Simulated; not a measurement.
C20H28B. Charge 0, multiplicity 2. Geometry PBE-D4/def2-SVP.

```tsv
atom	x (Å)	y (Å)	z (Å)
B1	-3.340	-0.479	-0.665
C2	-0.799	-3.284	0.614
C3	-2.564	1.654	0.678
C4	-1.706	1.356	-1.657
C5	-0.207	-0.362	-0.475
C6	0.748	1.423	-2.138
C7	-0.056	1.882	0.230
C8	2.262	-0.344	-1.341
C9	-0.809	-0.207	1.002
C10	0.560	-1.976	2.321
C11	1.528	0.028	1.067
C12	1.459	-2.289	-0.009
C13	2.408	1.951	-0.315
C14	-2.833	0.995	-0.682
C15	0.566	-2.905	1.087
C16	-1.143	1.298	1.143
C17	-0.303	1.080	-1.073
C18	1.284	-0.773	-0.237
C19	2.161	1.158	-1.614
C20	1.374	1.547	0.751
C21	0.383	-0.499	1.946
H22	-4.011	-0.887	0.270
H23	-3.224	-1.192	-1.649
H24	-0.962	-3.610	-0.425
H25	-1.608	-3.466	1.339
H26	-3.303	1.311	1.432
H27	-2.655	2.761	0.613
H28	-1.815	0.788	-2.606
H29	-1.752	2.436	-1.925
H30	-0.747	-1.107	-1.095
H31	0.566	0.827	-3.059
H32	0.625	2.491	-2.423
H33	-0.153	2.980	0.077
H34	2.056	-0.915	-2.273
H35	3.292	-0.619	-1.025
H36	-1.681	-0.865	1.198
H37	-0.242	-2.287	3.024
H38	1.519	-2.087	2.872
H39	2.535	-0.165	1.500
H40	1.296	-2.820	-0.972
H41	2.525	-2.459	0.259
H42	2.340	3.042	-0.517
H43	3.437	1.757	0.058
H44	-3.809	1.393	-1.096
H45	1.066	-3.858	1.405
H46	-1.015	1.631	2.195
H47	2.910	1.454	-2.380
H48	1.551	2.120	1.687
H49	0.286	0.089	2.884
```

Single mean-field runs in def2-TZVP are fitted with def2-universal-jkfit.

Problem. Estimate the α-spin orbital energies around the gap (eV) with HF/STO-3G, BLYP-D4/def2-TZVP, r2SCAN-D4/def2-TZVP, r2SCANh-D4/def2-TZVP, PBE0-D4/def2-TZVP.

Solution. 
```
orbital  HF/STO-3G  BLYP-D4/def2-TZVP  r2SCAN-D4/def2-TZVP  r2SCANh-D4/def2-TZVP  PBE0-D4/def2-TZVP
 HOMO−9     -10.86              -7.36                -7.73                 -8.22              -8.77
 HOMO−8     -10.50              -7.11                -7.46                 -7.95              -8.50
 HOMO−7     -10.24              -6.86                -7.20                 -7.68              -8.24
 HOMO−6      -9.90              -6.72                -7.04                 -7.51              -8.06
 HOMO−5      -9.89              -6.66                -6.99                 -7.47              -8.02
 HOMO−4      -9.64              -6.44                -6.76                 -7.23              -7.77
 HOMO−3      -9.44              -6.36                -6.68                 -7.14              -7.69
 HOMO−2      -9.29              -6.30                -6.59                 -7.04              -7.58
 HOMO−1      -9.17              -6.29                -6.58                 -7.03              -7.57
   HOMO      -8.06              -4.19                -4.80                 -5.30              -5.71
   LUMO       7.40              -1.66                -1.48                 -1.13              -0.83
 LUMO+1      13.75              -0.01                 0.53                  0.77               0.74
 LUMO+2      13.86               0.48                 1.11                  1.35               1.26
 LUMO+3      14.21               0.53                 1.13                  1.38               1.31
 LUMO+4      15.08               0.78                 1.40                  1.64               1.55
 LUMO+5      15.46               0.94                 1.51                  1.75               1.70
 β HOMO      -9.15              -6.28                -6.57                 -7.01              -7.56
 β LUMO       7.39              -2.35                -1.77                 -1.39              -1.16
```

Cost: 5 timed runs behind this (inputs of 49 atoms) needed 9 to 20 s of wall time each (median 17 s), on one NVIDIA H100 GPU, with 2 threads of AMD EPYC 7R13. Of these: BLYP-D4/def2-TZVP single point, 16 s; r2SCAN-D4/def2-TZVP single point, 17 s; r2SCANh-D4/def2-TZVP single point, 18 s; PBE0-D4/def2-TZVP single point, 20 s. Launch command: `dft run in.yaml --threads 2 --pin off --events-out ev --progress --plain --max-ram 32768MiB --backend cuda --devices 0, --max-vram 18GiB`. Each time covers all that its run computed. The hosts and some GPUs were shared with other jobs. The program was a development build.
